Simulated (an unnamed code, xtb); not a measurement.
One start, two levels: TiCl3(OH), start shape: square planar, trans Cl/Cl, Cl/O.

```xyz
6

Ti    -0.0240    -0.3920     0.1707
O     -0.1499     1.3621    -1.4393
H      0.1002     2.2395    -1.1100
Cl    -2.6488     0.0842     0.8947
Cl     0.1218    -2.4255     2.0372
Cl     2.6007    -0.8682    -0.5532
```
Charge 0, spin multiplicity 1.

With GFN2-xTB (xtb) the first stationary point (minimum) lies 6.08 eV below the start; the intended bonds are there, in a shape that is four-coordinate with largest angles of 115° and 115°; point group C3v.

What does B3LYP (VWN5)/def2-TZVP, restricted (unnamed code) give from the same start?

The same connectivity: the first stationary point (minimum) lies 7.80 eV below the start; the intended bonds are there, in a shape that is tetrahedral; point group Cs.
Bonds (Å): Ti1–O2 1.759, Ti1–Cl4 2.197, Ti1–Cl5 2.198, Ti1–Cl6 2.197, O2–H3 0.961; angles (°): O2–Ti1–Cl4 109.2, O2–Ti1–Cl5 109.3, O2–Ti1–Cl6 109.2, Cl4–Ti1–Cl5 110.3, Cl4–Ti1–Cl6 108.7, Cl5–Ti1–Cl6 110.3, Ti1–O2–H3 148.2.  Bonds are judged by distance (1.2 times the sum of covalent radii, 1.32 for bridging hydrogen, 1.5 where pieces are held stiffly; atoms across a flat four-ring of two O, N, S or halogen bridges, and doubly bridged s-block atoms, are not joined).
